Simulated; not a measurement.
`[GeH3][CH]1C=N1` → `C1=NC1` + `[GeH2]` at 400 K and 1 bar (germylene formation by 1,1-elimination).

Calculated with an electronic-structure code (gas phase, PBE0-D4/def2-TZVP geometries, no zero-point term in ΔE). CCSD(T)/CBS is the MP2 limit (def2-TZVPP, def2-QZVPP) plus CCSD(T) − MP2 in def2-TZVPP, frozen cores. For Ge outer-core shells are correlated without core-valence functions, which leaves a few kJ/mol of doubt a bond. Scalar relativity is left out up to krypton.

```json
{"species": "`[GeH3][CH]1C=N1`", "CCSD(T)/CBS energy (Eh)": "-2209.82376", "H − E (kJ/mol)": "180.4", "S (J/(mol·K))": "346.7"}
{"species": "`C1=NC1`", "CCSD(T)/CBS energy (Eh)": "-132.51911", "H − E (kJ/mol)": "134.8", "S (J/(mol·K))": "260.4"}
{"species": "`[GeH2]`", "CCSD(T)/CBS energy (Eh)": "-2077.24753", "H − E (kJ/mol)": "42.4", "S (J/(mol·K))": "231.0"}
```

H − E and S are ideal-gas, rigid-rotor, harmonic terms from PBE0-D4/def2-TZVP, for one conformer and one mirror image of each species. 1 Eh = 2625.50 kJ/mol, R = 8.31446 J/(mol·K).

Q: By hand: ΔE, ΔH, ΔS and ΔG.

A: ΔE = (-132.51911) + (-2077.24753) − (-2209.82376) = 0.05712 Eh = 150.0 kJ/mol. Δ(H − E) = 134.8 + 42.4 − 180.4 = -3.2, so ΔH = 146.8 kJ/mol. ΔS = 260.4 + 231.0 − 346.7 = 144.7 J/(mol·K). ΔG = 146.8 − 400 × (144.7)/1000 = 88.9 kJ/mol.

Q: By hand: the equilibrium constant, and the temperature at which ΔG would vanish if ΔH and ΔS stayed fixed.

A: log₁₀ K = −ΔG/(RT ln 10) = -11.6. ΔG = 0 at ΔH/ΔS = 1015 K.

The number of gas molecules changes by +1, which sets the sign of ΔS. A doubt of 5 kJ/mol in ΔE shifts log₁₀ K by 0.7 here. Other conformers and mirror images would add mixing entropy, several J/(mol·K) or more a flexible species. These are equilibria of isolated gas molecules and say nothing of rates. Largest T1 diagnostic: 0.012 (customary marks: 0.02 for closed shells, 0.045 for open ones).

Wall-clock times of runs on species here (3 to 9 atoms): PBE0-D4/def2-TZVPP single point (3 runs), 0.55 to 3.9 s each; CCSD(T)/def2-QZVPP single point, 6.5 s; PBE0-D4/def2-TZVP relaxation (3 runs), 2.7 to 54 s each; CCSD(T)/def2-TZVPP single point (3 runs), 1.2 s to 2.6 min each; MP2/def2-QZVPP single point (2 runs), 6 to 34 s each; PBE0-D4/def2-TZVP vibrational analysis (3 runs), 3 s to 3 min each. They ran on 2 threads of Arm Neoverse V1 (where recorded). Some hosts were shared, and the program was a development build.
